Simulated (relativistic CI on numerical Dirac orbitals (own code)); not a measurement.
Radial Dirac CI calculation of Lv⁸⁹⁺.

Command:

```sh
python run_levels.py task.json out
```

Input:

```
atom Lv  Z=116  charge=89  electrons=27
nucleus A=293  rms_radius_fm=6.1226
hamiltonian dirac-coulomb  breit=on  qed=on  c_scale=1
orbitals kli  potential=per-configuration
slater_scale 1
correlation none
mixing on
grid step=0.0125 r_max=2
scf mixing=0.4 start=green max_iterations=150 tolerance=0.0001 node_fill=0.05
configurations
  [Ar] 3d9
  [Ne] 3s2 3p5 3d10
  [Ne] 3s 3p6 3d10
  [Ar] 3d8 4s
  [Ar] 3d8 4p
end
```

Output:

```
SCF 1: [Ar] 3d9
 iter      energy (Ha)   residual   last orbital (Ha)
    1    -42800.094751   9.10e+00   -681.63749
    2    -42956.035949   5.32e+00   -602.64127
    3    -43034.419309   1.90e-01   -500.74280
    4    -43034.623338   7.71e-02   -502.42667
    5    -43034.643389   4.06e-04   -501.25017
    6    -43034.643347   9.39e-05   -501.24490
SCF 2: [Ne] 3s2 3p5 3d10
 iter      energy (Ha)   residual   last orbital (Ha)
    1    -42716.969005   9.10e+00   -681.63749
    2    -42874.303581   5.32e+00   -602.36838
    3    -42953.317164   1.90e-01   -500.23840
    4    -42953.531412   7.91e-02   -501.94839
    5    -42953.552925   4.75e-04   -500.74061
    6    -42953.552871   1.07e-04   -500.73440
    7    -42953.552858   5.50e-06   -500.73232
SCF 3: [Ne] 3s 3p6 3d10
 iter      energy (Ha)   residual   last orbital (Ha)
    1    -42613.993777   9.10e+00   -681.63749
    2    -42772.363072   5.32e+00   -602.46629
    3    -42851.731080   1.94e-01   -500.50078
    4    -42851.958296   8.10e-02   -502.29499
    5    -42851.979780   5.04e-04   -501.05887
    6    -42851.979728   9.05e-05   -501.05161
SCF 4: [Ar] 3d8 4s
 iter      energy (Ha)   residual   last orbital (Ha)
    1    -42647.288830   9.04e+00   -442.82520
    2    -42795.866405   5.29e+00   -400.69178
    3    -42870.936456   1.81e-01   -346.70296
    4    -42871.091063   7.40e-02   -346.60563
    5    -42871.111331   3.81e-04   -346.05861
    6    -42871.111282   1.94e-05   -346.05881
SCF 5: [Ar] 3d8 4p
 iter      energy (Ha)   residual   last orbital (Ha)
    1    -42608.176468   9.04e+00   -377.30581
    2    -42757.211312   5.29e+00   -339.97750
    3    -42832.470504   1.81e-01   -292.80774
    4    -42832.623269   7.30e-02   -292.62583
    5    -42832.643023   4.16e-04   -292.15621
    6    -42832.642974   1.97e-05   -292.15630
orbital energies (Ha): 2s -1874.5864  2p1/2 -1842.3702  2p3/2 -1350.5777  3s -688.8234  3p1/2 -672.8988  3p3/2 -546.9627  3d3/2 -522.4165  3d5/2 -501.2449
configuration averages (Ha): Dirac-Coulomb, Breit, QED
  3s2 3p6 3d9                 -43034.643347   82.106046   63.242262
  3s2 3p5 3d10                -42953.552858   81.389633   62.984262
  3s 3p6 3d10                 -42851.979728   81.421632   62.234464
  3s2 3p6 3d8 4s              -42871.111282   81.880457   63.607789
  3s2 3p6 3d8 4p              -42832.642974   81.878469   63.343204
levels: no., configuration, term, J, E (cm-1), weight
   1 3s2 3p6 3d9            2D   5/2              0.0  1.00
   2 3s2 3p6 3d9            2D   3/2        4524179.5  1.00
   3 3s2 3p5 3d10           2P*  3/2       10272234.3  1.00
   4 3s2 3p6 3d8 4s         4F   9/2       33973350.6  0.82
   5 3s2 3p6 3d8 4s         2F   7/2       34029337.4  0.61
   6 3s2 3p6 3d8 4s         2D   5/2       34133525.1  0.48
   7 3s2 3p6 3d8 4s         2D   3/2       34163488.3  0.49
   8 3s2 3p6 3d8 4s         2S   1/2       34477175.9  0.58
   9 3s2 3p6 3d8 4p         4D*  7/2       35658101.0  0.44
  10 3s2 3p6 3d8 4p         2G*  9/2       35669946.3  0.41
  11 3s2 3p6 3d8 4p         2P*  3/2       35807898.0  0.30
  12 3s2 3p6 3d8 4p         2F*  5/2       35814395.8  0.39
  13 3s2 3p6 3d8 4p         2P*  1/2       36143239.2  0.67
  14 3s2 3p5 3d10           2P*  1/2       37631422.3  1.00
lowest total energy -42897.540686 Ha
end: converged
```

Against the reference input this run has: SCF tolerance 0.0001. The reference run ends at -42897.540657 Ha with Breit and QED terms.
